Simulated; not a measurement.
Reactions of C2H5ClSi2, SMILES `[SiH3]C#C[SiH2]Cl`.

Program: an electronic-structure code. Geometries: PBE0-D4/def2-TZVP. ΔE: electronic, gas phase. CBS: MP2 limit from def2 TZ/QZ plus the TZ coupled-cluster correction, frozen cores. This one scheme is used for every species. Double bonds are as drawn, so ΔE can hold a change between cis and trans. Functionals use def2-TZVPP. For Ge outer-core shells are correlated without core-valence functions, which leaves a few kJ/mol of doubt a bond. Scalar relativity is left out up to krypton. Each species was taken in one conformer, which may not be the lowest.

| reaction | CCSD(T)/CBS(def2) (eV) |
| --- | --- |
| `[SiH3]C#C[SiH2]Cl` + `O[SiH]1N=C1Cl` → `Cl[SiH2]C#C[SiH2]Cl` + `O[SiH]1C=N1` | -1.28 |
| `[SiH3]C#C[SiH2]Cl` + `CNCN` → `CNC[SiH2]Cl` + `NC#C[SiH3]` | 0.46 |
| `[SiH3]C#C[SiH2]Cl` + `BN[SiH3]` → `BN([SiH3])[SiH2]Cl` + `C#C[SiH3]` | -0.19 |
| `[SiH3]C#C[SiH2]Cl` + `C[SiH2]C[SiH2]O` → `C[SiH2]C[SiH2]Cl` + `O[SiH2]C#C[SiH3]` | -0.09 |
| `[SiH3]C#C[SiH2]Cl` + `C/C=C(/C)F` → `C/C=C(\F)[SiH3]` + `CC#C[SiH2]Cl` | ? |
| `[SiH3]C#C[SiH2]Cl` + `C=C[Si](N)(Cl)OC` → `C=C[Si](N)(Cl)O[SiH3]` + `CC#C[SiH2]Cl` | -1.58 |
| `[SiH3]C#C[SiH2]Cl` + `[CH3][GeH2][CH]=O` → `O=[CH][GeH2][SiH3]` + `CC#C[SiH2]Cl` | 0.24 |
| `[SiH3]C#C[SiH2]Cl` + `CN[SiH2]F` → `CN([SiH2]F)[SiH2]Cl` + `C#C[SiH3]` | ? |
| `[SiH3]C#C[SiH2]Cl` + `N=C=O` → `O=C=N[SiH2]Cl` + `C#C[SiH3]` | -0.60 |
| `[SiH3]C#C[SiH2]Cl` + `N[SiH](O)O` → `O[SiH](O)N[SiH2]Cl` + `C#C[SiH3]` | ? |

Task: Fill in the missing values. (Best estimate.)

Result: the program gave: `[SiH3]C#C[SiH2]Cl` + `C/C=C(/C)F` → `C/C=C(\F)[SiH3]` + `CC#C[SiH2]Cl`: +0.36 eV; `[SiH3]C#C[SiH2]Cl` + `CN[SiH2]F` → `CN([SiH2]F)[SiH2]Cl` + `C#C[SiH3]`: -0.32 eV; `[SiH3]C#C[SiH2]Cl` + `N[SiH](O)O` → `O[SiH](O)N[SiH2]Cl` + `C#C[SiH3]`: -0.38 eV.

Largest T1 diagnostic: 0.018, for `N=C=O`.

Wall-clock times of runs on species here (4 to 15 atoms): PBE0-D4/def2-TZVPP single point (26 runs), 0.85 to 7 s each on 2 to 4 threads, plus one NVIDIA H100 GPU for 6 of the runs; PBE0-D4/def2-TZVP vibrational analysis (16 runs), 16 s to 5.9 min each on 2 to 4 threads. They ran on various AMD EPYC, Arm Neoverse and Intel Xeon processors (where recorded). Some hosts and some GPUs were shared with other jobs. The program was a development build.
